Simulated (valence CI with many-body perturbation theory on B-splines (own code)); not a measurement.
# E1 transitions of At LXXI

Computed by configuration interaction combined with many-body perturbation theory (CI+MBPT): five valence electrons over a frozen Dirac-Fock core [Ne], a basis of 11 s, 11 p, 10 d, 8 f, 5 g, 2 h functions for each j, with the one-electron correlation potential Σ1 (screened to all orders), the two-electron term Σ2, the three-electron term Σ3, Breit, model QED; selected single and double excitations, second order for the rest, scaled by the run's own slope (own B-spline code, finite nucleus).

The last digits are not significant, and no measured levels were compared; by estimate large intervals hold to a few tenths of a per cent, small ones and those within an open d or f shell to about a per cent. Among the levels kept, up to 3200 cm⁻¹ of a level comes from second order outside the variational space, and about a tenth of that is noise between levels of different J, which matters for small intervals.

Lines 151 to 200 of 573 in falling wavelength, among levels below 17940 × 10³ cm⁻¹, chosen from the strongest by gf and those to the six lowest levels. Wavelengths and rates use the calculated energies. Electric multipoles are in the length gauge, E1 and E2 with the static RPA response of the core. Weak lines are less certain than strong ones. Lines between different terms over intervals too small for the method are left out, as are lines whose strength nearly cancels. The highest levels of a list are the least certain.

Levels are named by their leading jj configuration (3d3/2^4 stands for four electrons in 3d with j = 3/2), which in mixed levels can hold well under half, so a name can repeat and another be missing. Letters in brackets count levels of one name in rising energy.

```
λ vac (nm)                               Upper                               Lower   A (s⁻¹)  S (a.u.) with core polarisation  S without
     2.739  (3s 3p1/2 3p3/2^2 3d5/2) J=3/2 [a]        (3s 3p1/2 3p3/2^3) J=3/2 [a]  4.39e+11                         1.78e-02   1.80e-02
     2.739      (3s^2 3p1/2 3p3/2 3d5/2) J=1/2          (3s^2 3p1/2 3p3/2^2) J=1/2  7.63e+11                         1.55e-02   1.56e-02
     2.737          (3s 3p1/2^2 3d5/2^2) J=5/2  (3s 3p1/2^2 3p3/2 3d5/2) J=3/2 [a]  1.13e+11                         6.89e-03   6.96e-03
     2.737  (3s^2 3p1/2 3d3/2 3d5/2) J=3/2 [b]  (3s^2 3p1/2 3p3/2 3d3/2) J=1/2 [b]  4.18e+11                         1.69e-02   1.71e-02
     2.734  (3s^2 3p1/2 3p3/2 3d5/2) J=5/2 [b]          (3s^2 3p1/2 3p3/2^2) J=5/2  2.29e+11                         1.38e-02   1.40e-02
     2.732  (3s 3p1/2^2 3d3/2 3d5/2) J=5/2 [a]  (3s 3p1/2^2 3p3/2 3d3/2) J=3/2 [a]  4.25e+11                         2.57e-02   2.60e-02
     2.732  (3s 3p1/2^2 3p3/2 3d5/2) J=7/2 [a]          (3s 3p1/2^2 3p3/2^2) J=5/2  5.74e+11                         4.62e-02   4.67e-02
     2.731  (3s^2 3p1/2 3d3/2 3d5/2) J=5/2 [a]  (3s^2 3p1/2 3p3/2 3d3/2) J=5/2 [a]  2.67e+11                         1.61e-02   1.63e-02
     2.728  (3s 3p1/2 3p3/2^2 3d5/2) J=3/2 [d]        (3s 3p1/2 3p3/2^3) J=3/2 [b]  6.52e+11                         2.61e-02   2.64e-02
     2.726  (3s 3p1/2^2 3p3/2 3d5/2) J=3/2 [b]          (3s 3p1/2^2 3p3/2^2) J=1/2  4.33e+11                         1.73e-02   1.75e-02
     2.721  (3s^2 3p1/2 3d3/2 3d5/2) J=3/2 [a]  (3s^2 3p1/2 3p3/2 3d3/2) J=3/2 [a]  3.82e+11                         1.52e-02   1.54e-02
     2.717  (3s 3p1/2 3p3/2^2 3d5/2) J=5/2 [b]        (3s 3p1/2 3p3/2^3) J=3/2 [a]  3.99e+11                         2.37e-02   2.40e-02
     2.716          (3s 3p1/2^2 3d5/2^2) J=1/2  (3s 3p1/2^2 3p3/2 3d5/2) J=3/2 [b]  6.92e+11                         1.37e-02   1.38e-02
     2.715  (3s^2 3p1/2 3d3/2 3d5/2) J=3/2 [a]  (3s^2 3p1/2 3p3/2 3d3/2) J=1/2 [a]  2.42e+11                         9.57e-03   9.68e-03
     2.715  (3s 3p1/2^2 3p3/2 3d5/2) J=5/2 [b]          (3s 3p1/2^2 3p3/2^2) J=3/2  8.19e+11                         4.85e-02   4.91e-02
     2.715  (3s^2 3p1/2 3p3/2 3d5/2) J=7/2 [b]          (3s^2 3p1/2 3p3/2^2) J=5/2  9.60e+11                         7.58e-02   7.66e-02
     2.714  (3s 3p1/2 3p3/2^2 3d5/2) J=5/2 [d]            (3s 3p1/2 3p3/2^3) J=5/2  4.97e+11                         2.94e-02   2.98e-02
     2.709          (3s 3p1/2^2 3d5/2^2) J=5/2  (3s 3p1/2^2 3p3/2 3d5/2) J=7/2 [a]  1.20e+11                         7.09e-03   7.16e-03
     2.708          (3s^2 3p1/2 3d5/2^2) J=1/2      (3s^2 3p1/2 3p3/2 3d5/2) J=1/2  3.80e+11                         7.46e-03   7.53e-03
     2.705  (3s^2 3p3/2 3d3/2 3d5/2) J=5/2 [d]      (3s^2 3p3/2^2 3d3/2) J=3/2 [b]  6.56e+11                         3.84e-02   3.89e-02
     2.702  (3s^2 3p3/2 3d3/2 3d5/2) J=1/2 [b]      (3s^2 3p3/2^2 3d3/2) J=3/2 [b]  7.77e+11                         1.51e-02   1.53e-02
     2.701  (3s 3p1/2^2 3d3/2 3d5/2) J=3/2 [a]  (3s 3p1/2^2 3p3/2 3d3/2) J=1/2 [a]  3.89e+11                         1.51e-02   1.53e-02
     2.697  (3s^2 3p1/2 3d3/2 3d5/2) J=7/2 [b]  (3s^2 3p1/2 3p3/2 3d3/2) J=5/2 [b]  6.52e+11                         5.05e-02   5.10e-02
     2.697      (3s 3p1/2^2 3d3/2 3d5/2) J=9/2      (3s 3p1/2^2 3p3/2 3d3/2) J=7/2  5.54e+11                         5.36e-02   5.42e-02
     2.697          (3s^2 3p1/2 3d5/2^2) J=9/2      (3s^2 3p1/2 3p3/2 3d5/2) J=9/2  2.93e+11                         2.84e-02   2.87e-02
     2.695      (3s^2 3p1/2 3d3/2 3d5/2) J=1/2  (3s^2 3p1/2 3p3/2 3d3/2) J=1/2 [a]  6.01e+11                         1.16e-02   1.17e-02
     2.689          (3s^2 3p3/2^2 3d5/2) J=3/2                (3s^2 3p3/2^3) J=3/2  1.09e+12                         4.18e-02   4.22e-02
     2.685          (3s^2 3p1/2 3d5/2^2) J=1/2  (3s^2 3p1/2 3p3/2 3d5/2) J=3/2 [b]  1.06e+12                         2.02e-02   2.04e-02
     2.683  (3s 3p1/2 3p3/2^2 3d5/2) J=5/2 [f]        (3s 3p1/2 3p3/2^3) J=3/2 [b]  1.06e+12                         6.09e-02   6.16e-02
     2.683  (3s^2 3p3/2 3d3/2 3d5/2) J=5/2 [c]      (3s^2 3p3/2^2 3d3/2) J=3/2 [a]  7.32e+11                         4.19e-02   4.23e-02
     2.682  (3s 3p1/2^2 3d3/2 3d5/2) J=3/2 [a]  (3s 3p1/2^2 3p3/2 3d3/2) J=3/2 [a]  1.34e+11                         5.09e-03   5.14e-03
     2.682  (3s^2 3p3/2 3d3/2 3d5/2) J=7/2 [c]          (3s^2 3p3/2^2 3d3/2) J=5/2  1.06e+12                         8.11e-02   8.20e-02
     2.681  (3s 3p1/2 3p3/2^2 3d5/2) J=3/2 [e]        (3s 3p1/2 3p3/2^3) J=3/2 [b]  2.38e+11                         9.07e-03   9.17e-03
     2.678          (3s 3p1/2^2 3d5/2^2) J=1/2      (3s 3p1/2^2 3p3/2 3d5/2) J=1/2  3.48e+11                         6.59e-03   6.66e-03
     2.673  (3s 3p1/2 3p3/2^2 3d5/2) J=7/2 [e]            (3s 3p1/2 3p3/2^3) J=5/2  1.00e+12                         7.58e-02   7.66e-02
     2.673          (3s^2 3p1/2 3d5/2^2) J=3/2  (3s^2 3p1/2 3p3/2 3d5/2) J=5/2 [a]  2.05e+11                         7.73e-03   7.82e-03
     2.665  (3s 3p1/2 3p3/2^2 3d5/2) J=3/2 [e]            (3s 3p1/2 3p3/2^3) J=1/2  1.11e+12                         4.14e-02   4.19e-02
     2.663          (3s^2 3p1/2 3d5/2^2) J=5/2  (3s^2 3p1/2 3p3/2 3d5/2) J=5/2 [a]  7.01e+11                         3.92e-02   3.96e-02
     2.663  (3s 3p1/2 3p3/2^2 3d5/2) J=3/2 [b]        (3s 3p1/2 3p3/2^3) J=3/2 [a]  4.95e+11                         1.84e-02   1.86e-02
     2.662          (3s 3p1/2^2 3d5/2^2) J=5/2  (3s 3p1/2^2 3p3/2 3d5/2) J=5/2 [a]  6.64e+11                         3.71e-02   3.75e-02
     2.655  (3s^2 3p1/2 3p3/2 3d5/2) J=5/2 [b]          (3s^2 3p1/2 3p3/2^2) J=3/2  1.07e+12                         5.91e-02   5.97e-02
     2.654      (3s^2 3p3/2^2 3d5/2) J=5/2 [b]                (3s^2 3p3/2^3) J=3/2  1.51e+12                         8.37e-02   8.47e-02
     2.654  (3s 3p1/2 3p3/2^2 3d5/2) J=5/2 [e]            (3s 3p1/2 3p3/2^3) J=5/2  4.96e+11                         2.75e-02   2.78e-02
     2.654  (3s^2 3p1/2 3p3/2 3d5/2) J=3/2 [b]          (3s^2 3p1/2 3p3/2^2) J=5/2  1.05e+11                         3.88e-03   3.92e-03
     2.653          (3s 3p1/2^2 3d5/2^2) J=3/2  (3s 3p1/2^2 3p3/2 3d5/2) J=3/2 [a]  4.08e+11                         1.51e-02   1.52e-02
     2.650          (3s^2 3p1/2 3d5/2^2) J=3/2  (3s^2 3p1/2 3p3/2 3d5/2) J=3/2 [a]  8.20e+11                         3.01e-02   3.05e-02
     2.650  (3s^2 3p3/2 3d3/2 3d5/2) J=3/2 [c]          (3s^2 3p3/2^2 3d3/2) J=1/2  8.46e+11                         3.11e-02   3.14e-02
     2.641  (3s^2 3p3/2 3d3/2 3d5/2) J=5/2 [c]          (3s^2 3p3/2^2 3d3/2) J=5/2  3.94e+11                         2.15e-02   2.17e-02
     2.640  (3s 3p1/2^2 3d3/2 3d5/2) J=7/2 [b]      (3s 3p1/2^2 3p3/2 3d3/2) J=7/2  7.73e+10                         5.61e-03   5.68e-03
     2.638          (3s 3p1/2^2 3d5/2^2) J=9/2      (3s 3p1/2^2 3p3/2 3d5/2) J=9/2  2.83e+11                         2.56e-02   2.59e-02
```

The run behind this needed 2.6 min of wall time on one thread of Arm Neoverse V1. The host was shared with other jobs.
